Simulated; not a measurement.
The caesium ion Cs3+, configuration [Kr] 4d10 5s2 5p4.

Calculated with a radial shooting solver on a logarithmic mesh with Libxc functionals: Dirac Kohn-Sham, PBE, spin-unpolarised, spherical densities, finite nucleus; open shells are shared between the two j in proportion to 2j + 1; Fermi nuclear charge, rms radius 4.8041 fm.

Energy parts (eV):
total: -211914.41
kinetic: 225659.29
electron-nucleus: -513769.04
Hartree: 81413.13
exchange-correlation: -5217.79

Orbitals (lengths in bohr, moments of r in powers of bohr; <r^-3> diverges for s and p1/2; r(max) is where P^2 peaks):
orbital     occ.  eigenvalue (eV)  <r^-3>   r(max)
1s1/2          2        -35798.94       -  0.01678
2s1/2          2        -5638.856       -  0.09503
2p1/2          2        -5306.820       -  0.07270
2p3/2          4        -4954.543    5924  0.07767
3s1/2          2        -1196.091       -   0.2727
3p1/2          2        -1057.359       -   0.2592
3p3/2          4        -989.8423    1163   0.2702
3d3/2          4        -746.0492   187.9   0.2186
3d5/2          6        -731.7151   172.7   0.2217
4s1/2          2        -249.7820       -   0.6429
4p1/2          2        -199.9695       -   0.6566
4p3/2          4        -186.1783   238.1   0.6807
4d3/2          4        -105.1218   30.75   0.7158
4d5/2          6        -102.8246   28.00   0.7239
5s1/2          2         -53.9712       -    1.519
5p1/2    1.33333         -40.9112       -    1.672
5p3/2    2.66667         -38.9247   34.31    1.735

The highest occupied level is 5p3/2 at -38.925 eV. The electron density at the nucleus is 2.963e+05 e/bohr^3. For comparison, the ionisation energy in NIST's Atomic Spectra Database is 43 eV (theoretical). In exact Kohn-Sham theory the highest level is minus the ionisation energy, but local and semilocal functionals leave it too shallow, through self-interaction and a potential that decays too fast; potentials with the right tail come closer. Summed over all electrons, <r^2> = 37.47 bohr^2, which gives a Langevin (diamagnetic) susceptibility term of -29.7 x 10^-6 cm^3/mol. The density falls to 0.001 e/bohr^3 at r = 3.61 bohr.

Beside tabulated values, note that spin-unpolarised runs miss the spin-polarisation part of the exchange energy of open shells.

Cost: the calculation behind this took 0.16 s (wall time) on one thread of Arm Neoverse N1. The host was shared with other jobs.
